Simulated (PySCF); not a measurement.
Consider 3-aminophenol, `Nc1cccc(O)c1` (C6H7NO). Non-hydrogen atoms are numbered in `[NH2:1][c:2]1[cH:3][cH:4][cH:5][c:6]([OH:7])[cH:8]1`. These are map numbers, not IUPAC locants.

Energies: ωB97X-D3(BJ)/ma-def2-TZVP (PySCF, density fitting, integration grid level 2) on PBE0-D3(BJ)/ma-def2-SVP structures. Zero-point and thermal terms (298.15 K, 1 bar) come from unscaled GFN2-xTB harmonic frequencies, with soft modes damped to free rotors in the entropy. These were taken at the GFN2-xTB minima.

Rank these of its positions by gas-phase deprotonation enthalpy, most acidic first.
A. O7 (phenolic oxygen)
B. N1 (aryl amine nitrogen)
C. C8 (aromatic carbon)
D. C5 (aromatic carbon)
E. C4 (aromatic carbon)

A (1478 kJ/mol), B (1549 kJ/mol), D (1649 kJ/mol), C (1661 kJ/mol), E (1684 kJ/mol).

For C8 (aromatic carbon), what are ΔE (electronic) and ΔG(298 K) of the loss of the proton?

ΔE = 1694 and ΔG = 1627 kJ/mol, beside ΔH = 1661 kJ/mol. The product is `Nc1[c-]c(O)ccc1`.

Note: C3 is not listed: the run failed or kept an imaginary mode, or the ion rearranged or equalled another.

Run time: the PySCF run behind this (15 atoms in its input) took 8.6 min of wall time on one thread of Arm Neoverse V2, with a peak memory of 1.3 GiB. The host was shared with other jobs, which can slow a run.
